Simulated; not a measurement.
Bh, configuration [Rn] 5f14 6d4 7s2 6f1 (not the ground configuration). Method: scalar-relativistic Kohn-Sham, LDA (Slater exchange, Perdew-Wang correlation), spin-polarised, spherical densities, point nucleus; open shells are filled with parallel spins first (spin-orbit coupling, left out, can overturn this in heavy ions); computed with a radial shooting solver on a logarithmic mesh with Libxc functionals.

Normalised radial functions P(r) = r R(r), r in bohr:

| r | 5f up | 7s up | 6d up |
|---|---|---|---|
| 0.0005641 | 0.0000 | 0.0335 | 0.0000 |
| 0.0008216 | 0.0000 | 0.0407 | 0.0000 |
| 0.001187 | 0.0000 | 0.0484 | 0.0000 |
| 0.001715 | 0.0000 | 0.0559 | 0.0001 |
| 0.002498 | 0.0000 | 0.0619 | 0.0002 |
| 0.003609 | 0.0000 | 0.0636 | 0.0005 |
| 0.005215 | 0.0000 | 0.0573 | 0.0013 |
| 0.007595 | 0.0002 | 0.0378 | 0.0034 |
| 0.01097 | 0.0006 | 0.0027 | 0.0084 |
| 0.01586 | 0.0021 | -0.0445 | 0.0198 |
| 0.02309 | 0.0074 | -0.0853 | 0.0443 |
| 0.03337 | 0.0238 | -0.0806 | 0.0871 |
| 0.04821 | 0.0701 | -0.0022 | 0.1441 |
| 0.07021 | 0.1835 | 0.1076 | 0.1779 |
| 0.1014 | 0.3872 | 0.0974 | 0.1084 |
| 0.1466 | 0.6185 | -0.0853 | -0.0922 |
| 0.2135 | 0.6227 | -0.1565 | -0.2421 |
| 0.3084 | 0.1184 | 0.1084 | -0.0519 |
| 0.4457 | -0.7146 | 0.2141 | 0.3092 |
| 0.6491 | -1.2012 | -0.1858 | 0.2480 |
| 0.9378 | -1.0010 | -0.3397 | -0.2868 |
| 1.366 | -0.5145 | 0.1628 | -0.7290 |
| 1.973 | -0.1727 | 0.6669 | -0.7342 |
| 2.851 | -0.0348 | 0.6516 | -0.4588 |
| 4.153 | -0.0033 | 0.3043 | -0.1735 |
| 6 | -0.0001 | 0.0670 | -0.0359 |
| 8.669 | 0.0000 | 0.0059 | -0.0034 |
| 12.63 | 0.0000 | 0.0001 | -0.0001 |
| 18.24 | 0.0000 | 0.0000 | 0.0000 |
| 26.36 | 0.0000 | 0.0000 | 0.0000 |
| 38.39 | 0.0000 | 0.0000 | 0.0000 |
| 55.47 | 0.0000 | 0.0000 | 0.0000 |

5f up: eigenvalue -44.112 eV, 1 radial node at r = 0.326 bohr, <r> = 0.833 bohr, 90 % of the charge inside 1.28 bohr. 7s up: eigenvalue -14.178 eV, 6 radial nodes at r = 0.0112, 0.0486, 0.126, 0.273, 0.560, 1.24 bohr, <r> = 2.64 bohr, 90 % of the charge inside 3.81 bohr. 6d up: eigenvalue -12.243 eV, 3 radial nodes at r = 0.126, 0.325, 0.784 bohr, <r> = 2.03 bohr, 90 % of the charge inside 3.09 bohr.

The calculation behind this took 0.45 s on one thread (processor not recorded).
